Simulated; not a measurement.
Results of a calculation; reference values are marked as such.
Species: Sc IV. Configuration: [Ne] 3s1 3p6 4p1 (not the ground configuration). Code: a radial shooting solver on a logarithmic mesh with Libxc functionals. Model: scalar-relativistic Kohn-Sham, BP86, spin-polarised, spherical densities, point nucleus; open shells are filled with parallel spins first.

Unscreened Slater integrals over Kohn-Sham orbitals (hartree). They are taken over the spin-up orbitals. Empty in this configuration: 3d.

| integral | value |
|---|---|
| F0(4p,4p) | 0.30920 |
| F2(4p,4p) | 0.16631 |
| F0(4p,3p) | 0.39374 |
| F2(4p,3p) | 0.097978 |
| G0(4p,3p) | 0.025949 |
| G2(4p,3p) | 0.031206 |
| F0(4p,3s) | 0.39629 |
| G1(4p,3s) | 0.031419 |
| F0(4p,2p) | 0.43638 |
| F2(4p,2p) | 0.036085 |
| G0(4p,2p) | 0.013354 |
| G2(4p,2p) | 0.014380 |
| F0(4p,3d) | 0.38720 |
| F2(4p,3d) | 0.10874 |
| G1(4p,3d) | 0.041564 |
| G3(4p,3d) | 0.038515 |
| F0(3p,3p) | 0.82614 |
| F2(3p,3p) | 0.41859 |
| F0(3p,3s) | 0.84782 |
| G1(3p,3s) | 0.56616 |
| F0(3p,2p) | 1.1170 |
| F2(3p,2p) | 0.22146 |
| G0(3p,2p) | 0.088488 |
| G2(3p,2p) | 0.091477 |
| F0(3p,3d) | 0.77655 |
| F2(3p,3d) | 0.37924 |
| G1(3p,3d) | 0.47004 |
| G3(3p,3d) | 0.28875 |
| F0(3s,3s) | 0.87173 |
| F0(3s,2p) | 1.1548 |
| G1(3s,2p) | 0.096408 |
| F0(3s,3d) | 0.79615 |
| G2(3s,3d) | 0.36274 |
| F0(2p,2p) | 2.9761 |
| F2(2p,2p) | 1.3932 |
| F0(2p,3d) | 0.99905 |
| F2(2p,3d) | 0.18503 |
| G1(2p,3d) | 0.13130 |
| G3(2p,3d) | 0.074309 |
| F0(3d,3d) | 0.73719 |
| F2(3d,3d) | 0.35628 |
| F4(3d,3d) | 0.22495 |

Derived for the open shells (J is the average intra-shell exchange parameter used in DFT+U). 4p: J = F2/5 = 0.03326 hartree.

Cost: the calculation behind this took 0.19 s of wall time on one thread (processor not recorded).
